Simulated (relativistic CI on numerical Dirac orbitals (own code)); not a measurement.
## Calculated levels, Fm XXXIV

Method of calculation: Dirac-Coulomb-Breit CI, orbitals from a KLI potential per configuration, model QED, unscaled Slater integrals (own radial code, finite nucleus).

CI space (outside the closed core [Kr] 4d10): 4f¹⁴5s²5p⁵, 4f¹⁴5s5p⁶, 4f¹⁴5s²5p⁴5d, 4f¹⁴5s5p⁵5d, 4f¹⁴5s²5p⁴5f, 4f¹⁴5s²5p⁴5g, 4f¹⁴5s5p⁵5f, 4f¹³5s²5p⁶, 4f¹⁴5p⁶5d, 4f¹⁴5s²5p⁴6s, 4f¹⁴5s5p⁴5d², 4f¹⁴5s²5p³5d5f, 4f¹⁴5s5p⁵5g. Double excitations out of closed p, d and f shells are left out; levels of such configurations are missing from the list, as are those of other unlisted configurations, and high levels can miss mixing partners.

The lowest level is 4f¹⁴5s²5p⁵ ²P°3/2, with 100 % of that term; Hund's rules for 4f¹⁴5s²5p⁵ give ²P° with J = 3/2, in agreement.

| No. | Configuration | Term | J | E (cm⁻¹) | % | Landé g |
| --- | --- | --- | --- | --- | --- | --- |
| 1 | 4f¹⁴5s²5p⁵ | ²P° | 3/2 | 0 | 100 | 1.331 |
| 2 | 4f¹⁴5s²5p⁵ | ²P° | 1/2 | 958828 | 100 | 0.661 |
| 3 | 5p⁴(3P)5d | ⁴D | 3/2 | 988417 | 35 | 1.185 |
| 4 | 5p⁴(3P)5d | ⁴D | 5/2 | 1005190 | 39 | 1.194 |
| 5 | 5p⁴(3P)5d | ⁴P | 1/2 | 1007009 | 48 | 1.661 |
| 6 | 5p⁴(3P)5d | ²F | 7/2 | 1018169 | 35 | 1.117 |
| 7 | 5p⁴(1S)5d | ²D | 3/2 | 1071293 | 65 | 0.843 |
| 8 | 5p⁴(1D)5d | ²F | 7/2 | 1161154 | 49 | 1.250 |
| 9 | 5p⁴(3P)5d | ⁴F | 9/2 | 1168271 | 68 | 1.260 |
| 10 | 5p⁴(3P)5d | ²P | 1/2 | 1187711 | 55 | 1.258 |
| 11 | 5p⁴(1S)5d | ²D | 5/2 | 1245536 | 54 | 1.213 |
| 12 | 5p⁴(3P)5d | ²P | 3/2 | 1281515 | 39 | 1.198 |
| 13 | 5p⁴(3P)5d | ²D | 5/2 | 1305800 | 55 | 1.171 |
| 14 | 4f¹⁴5s5p⁶ | ²S | 1/2 | 1666111 | 87 | 2.004 |
| 15 | 5p⁴(3P)5d | ⁴D | 1/2 | 1918051 | 80 | 0.185 |
| 16 | 5p⁴(3P)5d | ⁴D | 3/2 | 1946557 | 33 | 0.951 |
| 17 | 5p⁴(3P)5d | ⁴F | 5/2 | 1968800 | 48 | 0.989 |
| 18 | 5p⁴(1D)5d | ²G | 7/2 | 1976489 | 59 | 1.007 |
| 19 | 5p⁴(3P)5d | ²D | 5/2 | 2070281 | 50 | 1.144 |
| 20 | 5p⁴(1D)5d | ²S | 1/2 | 2071499 | 37 | 1.806 |
| 21 | 5p⁴(1D)5d | ²P | 3/2 | 2072117 | 46 | 1.253 |
| 22 | 5p⁴(3P)5d | ⁴D | 7/2 | 2104009 | 44 | 1.304 |
| 23 | 5p⁴(3P)5d | ²P | 3/2 | 2125560 | 50 | 1.274 |
| 24 | 5p⁴(3P)5d | ²F | 5/2 | 2136620 | 47 | 1.135 |
| 25 | 5p⁴(1D)5d | ²G | 9/2 | 2140196 | 68 | 1.179 |
| 26 | 5p⁴(1D)5d | ²D | 5/2 | 2154672 | 53 | 1.252 |
| 27 | 5p⁴(1D)5d | ²F | 7/2 | 2177619 | 75 | 1.149 |
| 28 | 5p⁴(3P)5d | ²D | 3/2 | 2277857 | 66 | 0.859 |
| 29 | 5p⁴(3P)5d | ²P | 1/2 | 2308924 | 69 | 1.070 |
| 30 | 5p⁴(3P)5f | ⁴F° | 5/2 | 2473104 | 37 | 1.009 |
| 31 | 5p⁴(1D)5f | ²D° | 3/2 | 2483418 | 38 | 0.846 |
| 32 | 5p⁴(3P)5f | ⁴F° | 7/2 | 2492641 | 44 | 1.149 |
| 33 | 5p⁴(3P)5f | ⁴D° | 1/2 | 2505533 | 62 | 0.231 |
| 34 | 5p⁴(3P)5f | ⁴G° | 9/2 | 2520776 | 36 | 1.133 |
| 35 | 5p⁴(3P)5f | ²G° | 9/2 | 2540611 | 57 | 1.146 |
| 36 | 5p⁴(3P)5f | ⁴G° | 11/2 | 2552825 | 68 | 1.212 |
| 37 | 5p⁴(1S)5f | ²F° | 5/2 | 2555074 | 48 | 1.018 |
| 38 | 5p⁴(3P)5f | ²D° | 3/2 | 2567411 | 42 | 1.065 |
| 39 | 5p⁴(3P)5f | ²F° | 7/2 | 2601280 | 52 | 1.092 |
| 40 | 5p⁴(1S)5f | ²F° | 5/2 | 2617057 | 41 | 0.974 |
| 41 | 5p⁴(1S)5f | ²F° | 7/2 | 2623201 | 61 | 1.148 |
| 42 | 4f¹⁴5s5p⁵5d | ⁴P° | 1/2 | 2652435 | 91 | 2.437 |
| 43 | 4f¹⁴5s5p⁵5d | ⁴P° | 3/2 | 2687873 | 61 | 1.499 |
| 44 | 4f¹⁴5s5p⁵5d | ⁴D° | 5/2 | 2723074 | 42 | 1.264 |
| 45 | 4f¹⁴5s5p⁵5d | ⁴F° | 7/2 | 2726764 | 43 | 1.211 |

Energies count from the lowest computed level; ° marks odd parity. Percentages are summed over parent terms; the parents shown are those of the largest component, closed shells are left out there.

The mean weight of the leading LS term, summed over parents, in these 45 levels is 55 %, and that of the leading jj configuration (from the same eigenvectors) 92 %, so jj coupling describes them better and the LS labels are nominal.

At this charge energies of transitions that change n are usually good to better than 1 %, and those within a shell (Δn = 0) to a few per cent.

LS names give the leading component of a level, which can be under half, so a name can repeat, a term be missing and a line seem to break the LS rules.

The calculation behind this took 2.2 s (wall time) on one thread of Intel Xeon Platinum 8488C (Sapphire Rapids). The host was shared with other jobs, which can slow a run.
